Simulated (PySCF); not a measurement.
Al2(mu-NH2)2(H)4 (Al2H8N2), SMILES [NH2][AlH2].[NH2][AlH2] (of the two monomers; the molecule is their bridged dimer), neutral, multiplicity 1. Atoms are numbered in the order given.

```xyz
12

Al     0.0000     0.0000    -1.4227
Al     0.0000     0.0000     1.4227
N      0.0000    -1.3629     0.0000
H      0.8169    -1.9749     0.0000
H     -0.8169    -1.9749     0.0000
H     -1.4053     0.0000    -2.1772
H      1.4053     0.0000    -2.1772
N      0.0000     1.3629     0.0000
H      0.8169     1.9749     0.0000
H     -0.8169     1.9749     0.0000
H     -1.4053     0.0000     2.1772
H      1.4053     0.0000     2.1772
```

Coordinates come from a PBE0-D3(BJ)/def2-SVP optimisation. The isomer is the one that the SMILES or the coordinates give; other isomers of the formula were not compared.

The numbers are results of IEF-PCM-PBE0/def2-SVP in PySCF 2.14.0, not measurements.

The values are the electrostatic part of the solvation free energy, E(continuum) − E(gas) at the gas-phase geometry, in a cavity of scaled van der Waals radii (PySCF's table); cavitation and dispersion terms are not included. A continuum can't describe solvent molecules that bind to the metal. In vacuum the orbital gap is 8.00 eV. The dipole moment in vacuum is 0.00 D.

Q: Estimate the values in water (ε = 78.36), N,N-dimethylformamide (ε = 37.22), cyclohexanone (ε = 15.62). (An estimate is asked for; the answer gives what the named calculation found.)

A: 
```csv
solvent,ε,ΔG(elec) (kcal/mol),dipole (D),gap (eV)
water,78.36,-10.0,0.00,8.35
"N,N-dimethylformamide",37.22,-9.7,0.00,8.35
cyclohexanone,15.62,-9.2,0.00,8.34
```
